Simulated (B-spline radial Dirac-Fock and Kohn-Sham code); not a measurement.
## Binding energies of Fm⁷⁶⁺

System: fermium as Fm⁷⁶⁺, configuration [Ar] 3d6; nuclear rms radius 5.8852 fm (A = 257).

Input file task.json (cfg lists n, l and occupation; rrms is the nuclear radius in fm):

```json
{"items": [{
  "Z": 100,
  "q": 76,
  "cfg": [[1, 0, 2], [2, 0, 2], [2, 1, 6], [3, 0, 2], [3, 1, 6], [3, 2, 6]],
  "A": 257,
  "rrms": 5.8852,
  "do": ["binding"]
}]}
```

Launch: `python xray_run.py task.json out`

The computed values come from an atomic code on a B-spline grid: Dirac-Fock (average of configuration) total-energy differences with a finite nucleus, the Breit interaction including its frequency dependence, and self-energy and vacuum-polarisation corrections. Correlation and solid-state effects are left out. Energies are counted from the vacuum level.

All terms are in eV, carry their sign (relaxation lowers the binding energy) and add up to the binding energy; ⟨r⟩ is the mean radius of the orbital in the initial state.

```
  subshell  −ε (Koopmans)  relaxation    Gaunt  retardation  self-energy  vacuum polarisation  binding energy  ⟨r⟩ (bohr)
    K (1s)       149113.5      -55.42  -711.31        68.58      -484.72               137.83        148068.4       0.012
   L1 (2s)        33712.9      -16.88   -91.82         7.28       -85.34                23.74         33549.9       0.049
L2 (2p1/2)        32822.0      -21.79  -150.57        12.15       -11.92                 3.91         32653.8       0.039
L3 (2p3/2)        26912.4      -15.90   -89.98        22.13        -8.51                -0.57         26819.6       0.051
   M1 (3s)        12677.2       -2.50   -22.36         2.17       -21.68                 6.07         12638.9       0.125
M2 (3p1/2)        12295.7       -3.23   -35.40         2.77        -3.91                 1.17         12257.1       0.117
M3 (3p3/2)        10780.1       -2.17   -21.44         5.72        -2.84                -0.15         10759.3       0.134
 M4,5 (3d)        10100.2       -2.99   -13.24         2.15         0.35                -0.16         10086.3       0.120
```

For the deepest level, K (1s), the Breit terms make up -0.434 % of the binding energy, QED -0.234 % and orbital relaxation -0.037 %.

Spin-orbit splittings: 2p 5834.2 eV, 3p 1497.9 eV.

Going to the tabulated ground configuration of the next ion removes an electron from M4,5 (3d), computed at 10086.3 eV. NIST lists 9970 ± 110 eV as the ionisation energy of this species (theoretical), -116.34 eV from the computed value. Where a p, d or f shell is open in either ion the computed value averages over both j values and all terms, while the table refers to the lowest levels; that difference holds spin-orbit splitting (largest in heavy or highly charged ions), term energies where several electrons share open shells, and correlation, and it can reach 10 % or more.
